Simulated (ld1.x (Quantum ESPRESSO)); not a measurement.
# At (Z = 85): TM pseudisation with PBE, scalar-relativistic reference atom.

The input file (ld1.x (Quantum ESPRESSO) 7.5):

```
&input
   title='At', zed=85., rel=1, dft='PBE', iswitch=3,
   config='[Xe] 4f14 5d10 6s2 6p5 6d-2',
   nld=3, rlderiv=1.95, eminld=-3.0, emaxld=5.0, deld=0.02
 /
 &inputp
   pseudotype=2, tm=.true., lloc=0,
   nlcc=.false.,
   file_pseudopw='At.UPF', file_wfcaegen='ae.wfc', file_wfcncgen='nc.wfc', file_beta='beta', file_chi='chi'
 /
3
6P  2  1   5.00   0.00  1.80  1.80  0.0
6D  3  2  -2.00   0.15  1.45  1.45  0.0
6S  1  0   2.00   0.00  1.45  1.45  0.0
 &test
   configts(1)='6s2 6p5'
 /
```

Command:

```bash
ld1.x < At.in > At.out
```

Resulting log (shortened: banner, matrices, multipoles, cross overlaps and the repeated all-electron block are left out):

```
Program LD1 v.7.5
     --------------------------- All-electron run ----------------------------

     At
     scalar relativistic calculation

     atomic number is 85.00
     dft =PBE   lsd =0 sic =0 latt =0  beta=0.20 tr2=1.0E-14
     Exchange-correlation= PBE
                           (   1   4   3   4   0   0   0)
     mesh =1285 r(mesh) = 100.21809 a.u. xmin = -7.00 dx = 0.01250
     1 Ry =  13.60569312 eV, c = 137.03599908

     n l     nl                  e(Ry)          e(Ha)          e(eV)
     1 0     1S 1( 2.00)     -7051.8143     -3525.9072    -95944.8215
     2 0     2S 1( 2.00)     -1278.3993      -639.1996    -17393.5081
     2 1     2P 1( 6.00)     -1086.8586      -543.4293    -14787.4641
     3 0     3S 1( 2.00)      -311.9139      -155.9569     -4243.8047
     3 1     3P 1( 6.00)      -257.5942      -128.7971     -3504.7476
     4 0     4S 1( 2.00)       -73.4660       -36.7330      -999.5559
     4 1     4P 1( 6.00)       -55.6838       -27.8419      -757.6169
     3 2     3D 1(10.00)      -204.8386      -102.4193     -2786.9709
     5 0     5S 1( 2.00)       -13.7093        -6.8546      -186.5245
     5 1     5P 1( 6.00)        -8.5867        -4.2934      -116.8281
     4 2     4D 1(10.00)       -35.9179       -17.9590      -488.6882
     4 3     4F 1(14.00)       -14.2949        -7.1475      -194.4923
     5 2     5D 1(10.00)        -2.9123        -1.4561       -39.6237
     6 0     6S 1( 2.00)        -1.4240        -0.7120       -19.3740
     6 1     6P 1( 5.00)        -0.4900        -0.2450        -6.6669

     final scf error:  7.9E-16 reached in  26 iterations

     Etot =  -45735.860677 Ry,  -22867.930338 Ha, -622268.085087 eV

     Ekin =   52288.473810 Ry,   26144.236905 Ha,  711420.928535 eV
     Encl = -114639.010834 Ry,  -57319.505417 Ha,-1559743.201325 eV
     Eh   =   17436.947746 Ry,    8718.473873 Ha,  237241.760040 eV
     Exc  =    -822.271400 Ry,    -411.135700 Ha,  -11187.572337 eV

     normalization and overlap integrals

     s(1S/1S) =  1.000000  <r> =   0.0153  <r2> =    0.0003  r(max) =   0.0093
     s(2S/2S) =  1.000000  <r> =   0.0643  <r2> =    0.0049  r(max) =   0.0541
     s(2P/2P) =  1.000000  <r> =   0.0588  <r2> =    0.0042  r(max) =   0.0454
     s(3S/3S) =  1.000000  <r> =   0.1659  <r2> =    0.0315  r(max) =   0.1526
     s(3P/3P) =  1.000000  <r> =   0.1685  <r2> =    0.0329  r(max) =   0.1545
     s(4S/4S) =  1.000000  <r> =   0.3632  <r2> =    0.1488  r(max) =   0.3438
     s(4P/4P) =  1.000000  <r> =   0.3884  <r2> =    0.1713  r(max) =   0.3614
     s(3D/3D) =  1.000000  <r> =   0.1528  <r2> =    0.0273  r(max) =   0.1265
     s(5S/5S) =  1.000000  <r> =   0.7885  <r2> =    0.6956  r(max) =   0.7370
     s(5P/5P) =  1.000000  <r> =   0.8950  <r2> =    0.9011  r(max) =   0.8248
     s(4D/4D) =  1.000000  <r> =   0.4064  <r2> =    0.1903  r(max) =   0.3706
     s(4F/4F) =  1.000000  <r> =   0.4177  <r2> =    0.2071  r(max) =   0.3270
     s(5D/5D) =  1.000000  <r> =   1.1226  <r2> =    1.4476  r(max) =   0.9703
     s(6S/6S) =  1.000000  <r> =   1.9533  <r2> =    4.3023  r(max) =   1.7029
     s(6P/6P) =  1.000000  <r> =   2.6349  <r2> =    7.9908  r(max) =   2.1866

     ------------------------ End of All-electron run ------------------------

     --------------------- Generating NC pseudopotential ---------------------

      Generating local pot.: lloc=0, matching radius rcloc =   1.4500

      Wfc   6P  rcut= 1.790  Using Troullier-Martins method

      Wfc   6D  rcut= 1.466  Using Troullier-Martins method

     ------------------- End of pseudopotential generation -------------------

     Computing logarithmic derivative in   1.94181
     Computing logarithmic derivative in   1.94181
     Computing the partial wave expansion
       no projector for channel:   0
     R is outside the sphere for l=    1 j= 0.00
     R is outside the sphere for l=    2 j= 0.00

     ---------------------- Testing the pseudopotential ----------------------

     At
     scalar relativistic calculation

     atomic number is 85.00   valence charge is  7.00
     dft =PBE   lsd =0 sic =0 latt =0  beta=0.20 tr2=1.0E-14
     mesh =1285 r(mesh) = 100.21809 xmin = -7.00 dx = 0.01250

     n l     nl             e AE (Ry)        e PS (Ry)    De AE-PS (Ry)
     1 0     6S   1( 2.00)       -1.42396       -1.42396       -0.00000
     2 1     6P   1( 5.00)       -0.49001       -0.49000       -0.00001

     eps = 6.1E-15  iter = 19

     Etot =  -45735.860677 Ry,  -22867.930338 Ha, -622268.085087 eV
     Etotps =   -22.200457 Ry,     -11.100228 Ha,    -302.052603 eV

     Ekin =       5.884971 Ry,       2.942486 Ha,      80.069110 eV
     Encl =     -42.808036 Ry,     -21.404018 Ha,    -582.432998 eV
     Ehrt =      18.121983 Ry,       9.060991 Ha,     246.562133 eV
     Ecxc =      -4.149499 Ry,      -2.074750 Ha,     -56.456816 eV
     Epseu=       0.750125 Ry,       0.375062 Ha,      10.205969 eV

     ---------------------- End of pseudopotential test ----------------------
```

Generation and configuration tests took about 1.9 s on one core of a shared server CPU.

Transferability test of the new file with ld1.x, input:

```
&input
   title='At', zed=85., rel=1, dft='PBE', iswitch=2,
   config='[Xe] 4f14 5d10 6s2 6p5 6d-2'
 /
 &test
   file_pseudo='At.UPF', nconf=8,
   configts(1)='6s2 6p5',
   configts(2)='6s2 6p4',
   configts(3)='6s2 6p3',
   configts(4)='6s2 6p2',
   configts(5)='6s1 6p6',
   configts(6)='6s2 6p5.3',
   configts(7)='6s2 6p4.5',
   configts(8)='6s2 6p1'
 /
```

```bash
ld1.x < At.test.in > At.test.out
```

Pseudopotential blocks of its output, shortened (energy terms left out):

```
     ---------------------- Testing the pseudopotential ----------------------

     n l     nl             e AE (Ry)        e PS (Ry)    De AE-PS (Ry)
     1 0     6S   1( 2.00)       -1.42396       -1.42396       -0.00000
     2 1     6P   1( 5.00)       -0.49001       -0.49000       -0.00001

     eps = 6.0E-15  iter = 19

     Etot =  -45735.860677 Ry,  -22867.930339 Ha, -622268.085088 eV
     Etotps =   -22.200457 Ry,     -11.100228 Ha,    -302.052603 eV

     ---------------------- End of pseudopotential test ----------------------

          ---------------------- Testing the pseudopotential ----------------------

     n l     nl             e AE (Ry)        e PS (Ry)    De AE-PS (Ry)
     1 0     6S   1( 2.00)       -2.04817       -2.04858        0.00040
     2 1     6P   1( 4.00)       -1.06332       -1.06357        0.00025

     eps = 2.5E-15  iter = 17

     Etot =  -45735.090097 Ry,  -22867.545049 Ha, -622257.600817 eV
     Etotps =   -21.429416 Ry,     -10.714708 Ha,    -291.562057 eV
     dEtot_ae =       0.770580 Ry
     dEtot_ps =       0.771041 Ry,   Delta E=      -0.000461 Ry

     ---------------------- End of pseudopotential test ----------------------

          ---------------------- Testing the pseudopotential ----------------------

     n l     nl             e AE (Ry)        e PS (Ry)    De AE-PS (Ry)
     1 0     6S   1( 2.00)       -2.73701       -2.73865        0.00163
     2 1     6P   1( 3.00)       -1.69580       -1.69683        0.00103

     eps = 8.9E-15  iter = 18

     Etot =  -45733.715500 Ry,  -22866.857750 Ha, -622238.898465 eV
     Etotps =   -20.053520 Ry,     -10.026760 Ha,    -272.842035 eV
     dEtot_ae =       2.145177 Ry
     dEtot_ps =       2.146937 Ry,   Delta E=      -0.001760 Ry

     ---------------------- End of pseudopotential test ----------------------

          ---------------------- Testing the pseudopotential ----------------------

     n l     nl             e AE (Ry)        e PS (Ry)    De AE-PS (Ry)
     1 0     6S   1( 2.00)       -3.47531       -3.47869        0.00338
     2 1     6P   1( 2.00)       -2.37418       -2.37577        0.00159

     eps = 5.4E-15  iter = 17

     Etot =  -45731.684975 Ry,  -22865.842487 Ha, -622211.271761 eV
     Etotps =   -18.020553 Ry,      -9.010277 Ha,    -245.182119 eV
     dEtot_ae =       4.175703 Ry
     dEtot_ps =       4.179903 Ry,   Delta E=      -0.004201 Ry

     ---------------------- End of pseudopotential test ----------------------

          ---------------------- Testing the pseudopotential ----------------------

     n l     nl             e AE (Ry)        e PS (Ry)    De AE-PS (Ry)
     1 0     6S   1( 1.00)       -1.49306       -1.49118       -0.00188
     2 1     6P   1( 6.00)       -0.53576       -0.53564       -0.00012

     eps = 5.8E-16  iter = 17

     Etot =  -45734.915100 Ry,  -22867.457550 Ha, -622255.219860 eV
     Etotps =   -21.255475 Ry,     -10.627738 Ha,    -289.195472 eV
     dEtot_ae =       0.945577 Ry
     dEtot_ps =       0.944982 Ry,   Delta E=       0.000595 Ry

     ---------------------- End of pseudopotential test ----------------------

          ---------------------- Testing the pseudopotential ----------------------

     n l     nl             e AE (Ry)        e PS (Ry)    De AE-PS (Ry)
     1 0     6S   1( 2.00)       -1.25310       -1.25310        0.00000
     2 1     6P   1( 5.30)       -0.33280       -0.33281        0.00001

     eps = 6.6E-15  iter = 15

     Etot =  -45735.983842 Ry,  -22867.991921 Ha, -622269.760839 eV
     Etotps =   -22.323680 Ry,     -11.161840 Ha,    -303.729134 eV
     dEtot_ae =      -0.123165 Ry
     dEtot_ps =      -0.123223 Ry,   Delta E=       0.000057 Ry

     ---------------------- End of pseudopotential test ----------------------

          ---------------------- Testing the pseudopotential ----------------------

     n l     nl             e AE (Ry)        e PS (Ry)    De AE-PS (Ry)
     1 0     6S   1( 2.00)       -1.72665       -1.72676        0.00010
     2 1     6P   1( 4.50)       -0.76812       -0.76817        0.00005

     eps = 5.2E-15  iter = 16

     Etot =  -45735.547077 Ry,  -22867.773539 Ha, -622263.818345 eV
     Etotps =   -21.886693 Ry,     -10.943346 Ha,    -297.783622 eV
     dEtot_ae =       0.313600 Ry
     dEtot_ps =       0.313764 Ry,   Delta E=      -0.000164 Ry

     ---------------------- End of pseudopotential test ----------------------

          ---------------------- Testing the pseudopotential ----------------------

     n l     nl             e AE (Ry)        e PS (Ry)    De AE-PS (Ry)
     1 0     6S   1( 2.00)       -4.25365       -4.25738        0.00373
     2 1     6P   1( 1.00)       -3.09022       -3.08911       -0.00111

     eps = 1.8E-15  iter = 15

     Etot =  -45728.957083 Ry,  -22864.478542 Ha, -622174.156906 eV
     Etotps =   -15.290484 Ry,      -7.645242 Ha,    -208.037633 eV
     dEtot_ae =       6.903594 Ry
     dEtot_ps =       6.909973 Ry,   Delta E=      -0.006379 Ry

     ---------------------- End of pseudopotential test ----------------------
```
